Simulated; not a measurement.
The numbers below are computed, except where a source is named.
Task: Species: Bh2+. Configuration: [Rn] 5f14 6d4 7s1. Code: a radial shooting solver on a logarithmic mesh with Libxc functionals. Model: scalar-relativistic Kohn-Sham, PW91, spin-polarised, spherical densities, point nucleus; open shells are filled with parallel spins first (spin-orbit coupling, left out, can overturn this in heavy ions). Some entries of the table are withheld. Estimate them.

orbital  occ.  eigenvalue (hartree)  <r^2> (bohr^2)
1s up       1             -6277.684       0.0001632
1s down     1             -6277.684       0.0001632
2s up       1             -1250.454        0.002391
2s down     1             -1250.450        0.002391
2p up       3             -963.8266        0.002397
2p down     3             -963.8229        0.002397
3s up       1             -330.9338         0.01549
3s down     1             -330.9323         0.01549
3p up       3             -254.0453         0.01808
3p down     3             -254.0439         0.01808
3d up       5             -203.8215         0.01533
3d down     5             -203.8188         0.01533
4s up       1             -92.32604         0.06955
4s down     1             -92.32262         0.06955
4p up       3             -67.45372         0.08632
4p down     3             -67.45055         0.08631
4d up       5             -48.31877         0.09308
4d down     5             -48.31502         0.09308
4f up       7             -29.87227         0.08548
4f down     7             -29.86875         0.08548
5s up       1             -23.16937          0.2741
5s down     1             -23.16143          0.2741
5p up       3             -15.03421          0.3641
5p down     3             -15.02720          0.3641
5d up       5              -8.24015          0.4778
5d down     5              -8.23283          0.4772
6s up       1              -4.31533           1.231
6s down     1              -4.27732           1.216
6p up       3                   (1)           1.985
6p down     3                   (2)           1.939
5f up       7              -2.02132          0.8189
5f down     7              -2.00188          0.8027
7s up       1              -0.88492           7.149
6d up       4                   (3)             (4)
7s down     0              -0.77264           7.287
6d down     0                   (5)             (6)

Result: 
(1) 6p up eigenvalue (hartree): -2.31841
(2) 6p down eigenvalue (hartree): -2.24173
(3) 6d up eigenvalue (hartree): -0.83863
(4) 6d up <r^2> (bohr^2): 4.410
(5) 6d down eigenvalue (hartree): -0.72380
(6) 6d down <r^2> (bohr^2): 4.420

Run time: the calculation behind this took 0.55 s on one thread (processor not recorded).
